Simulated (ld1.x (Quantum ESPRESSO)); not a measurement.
# What the settings do to the ultrasoft potential of Pu (Z = 94)

Base potential:

- Element: Pu
- Generator: ld1.x (Quantum ESPRESSO) 7.5
- Type: ultrasoft
- Functional: PBEsol
- Relativity: scalar-relativistic
- Frozen core: [Xe] 4f14 5d10
- Valence charge: 16
- Reference configuration: 5f6 6s2 6p6 6d0 7s1.5 7p0.5
- Partial waves: 6s (bound): rcut 2.30, rcutus 2.90 bohr; 7s (bound): rcut 2.30, rcutus 2.90 bohr; 6p (bound): rcut 2.55, rcutus 3.50 bohr; 7p (bound): rcut 2.55, rcutus 3.50 bohr; 6d (bound, empty): rcut 2.50, rcutus 3.30 bohr; 6d channel at 0.35 Ry: rcut 2.50, rcutus 3.30 bohr; 5f (bound): rcut 1.15, rcutus 1.40 bohr; 5f channel at 1.95 Ry: rcut 1.15, rcutus 1.40 bohr
- Local potential: all-electron potential smoothed inside 1.10 bohr (lloc = -1)
- Core correction: Bessel-smoothed model core inside 1.15 bohr
- Augmentation charge: built from norm-conserving waves at rcut, not smoothed further

All-electron outer shells of the reference configuration (PBEsol, scalar-relativistic, ld1.x):

```json
{"shell": "5p", "level (eV)": "-223.69", "outermost node (bohr)": "0.39", "outermost maximum (bohr)": "0.67"}
{"shell": "5d", "level (eV)": "-106.70", "outermost node (bohr)": "0.41", "outermost maximum (bohr)": "0.76"}
{"shell": "6s", "level (eV)": "-49.89", "outermost node (bohr)": "0.75", "outermost maximum (bohr)": "1.29"}
{"shell": "6p", "level (eV)": "-23.22", "outermost node (bohr)": "0.85", "outermost maximum (bohr)": "1.56"}
{"shell": "7s", "level (eV)": "-4.38", "outermost node (bohr)": "1.69", "outermost maximum (bohr)": "3.43"}
{"shell": "5f", "level (eV)": "-2.78", "outermost node (bohr)": "0.42", "outermost maximum (bohr)": "0.99"}
{"shell": "6d", "level (eV)": "-1.93", "outermost node (bohr)": "1.03", "outermost maximum (bohr)": "2.45"}
{"shell": "7p", "level (eV)": "-1.33", "outermost node (bohr)": "2.18", "outermost maximum (bohr)": "5.05"}
```

Cutoffs, loose and tight: the cutoffs (Ry, on a coarse ladder) from which the occupation-weighted sum of valence levels, in a spherical-Bessel basis at the reference potential, stays within 10 and 1 mRy of its value at 400 Ry. They do not see the model core or the augmentation charge, which bear on the density cutoff. Test errors are all-electron minus pseudo excitation energies from the reference, over the configurations 5f6 6s2 6p6 6d0 7s2 7p0; 5f6 6s2 6p6 6d0 7s1 7p0; 5f6 6s2 6p6 6d0 7s0 7p0; 5f7 6s2 6p6 6d0 7s0 7p0; 5f5 6s2 6p6 6d0 7s0 7p0; 5f6 6s2 6p6 6d1 7s0 7p0; 5f6 6s2 6p6 6d0 7s1.5 7p0. A dash means not determined; rows that change the core or the reference have their own tests. The largest error is taken over the tests solved by every variant that gives reliable tests at all: 5f6 6s2 6p6 6d0 7s0 7p0; 5f6 6s2 6p6 6d0 7s2 7p0; 5f7 6s2 6p6 6d0 7s0 7p0.

Cutoffs are not given where the Bessel-basis levels miss the radial ones by over 6 mRy, ghosts where they miss by over 20 mRy; a channel whose overlap is not positive is not tested.

A file whose overlap is not positive is unfit for use, and its test errors describe a broken file.

```csv
change,outcome,bound ghosts,largest test error (meV)
base,"generated, overlap not positive",not determined (overlap not positive),+2349
"waves 6s (bound): rcut 2.30, rcutus 2.86 bohr; 7s (bound): rcut 2.30, rcutus 2.86 bohr","generated, overlap not positive",not determined (overlap not positive),+2349
"waves 6s (bound): rcut 2.30, rcutus 3.46 bohr; 7s (bound): rcut 2.30, rcutus 3.46 bohr",failed: chargeps: negative rho,–,–
"waves 6s (bound): rcut 2.30, rcutus 3.78 bohr; 7s (bound): rcut 2.30, rcutus 3.78 bohr",failed: chargeps: negative rho,–,–
"waves 6s (bound): rcut 2.30, rcutus 4.22 bohr; 7s (bound): rcut 2.30, rcutus 4.22 bohr",failed: chargeps: negative rho,–,–
```

(1) What comes out with this change to the base: waves 6s (bound): rcut 2.30, rcutus 2.46 bohr; 7s (bound): rcut 2.30, rcutus 2.46 bohr?

(2) What comes out with this change to the base: waves 6s (bound): rcut 1.86, rcutus 1.98 bohr; 7s (bound): rcut 1.86, rcutus 1.98 bohr?

Answers

(1) outcome: generated, overlap not positive; bound ghosts: not determined (overlap not positive); largest test error (meV): +1860. A file whose overlap is not positive is unfit for use, and its test errors describe a broken file.

(2) outcome: generated, overlap not positive; bound ghosts: not determined (overlap not positive); largest test error (meV): +1452. A file whose overlap is not positive is unfit for use, and its test errors describe a broken file.

Reading the sweep of the s radius (base included, trends over the rows without a ghost): The generation fails at 3.46, 3.78, 4.22 bohr.

Cost: 7 timed runs behind this (3 unconverged or failed) lasted 2.7 to 8.8 s of wall time each (median 7.6 s), on one thread (processor not recorded).
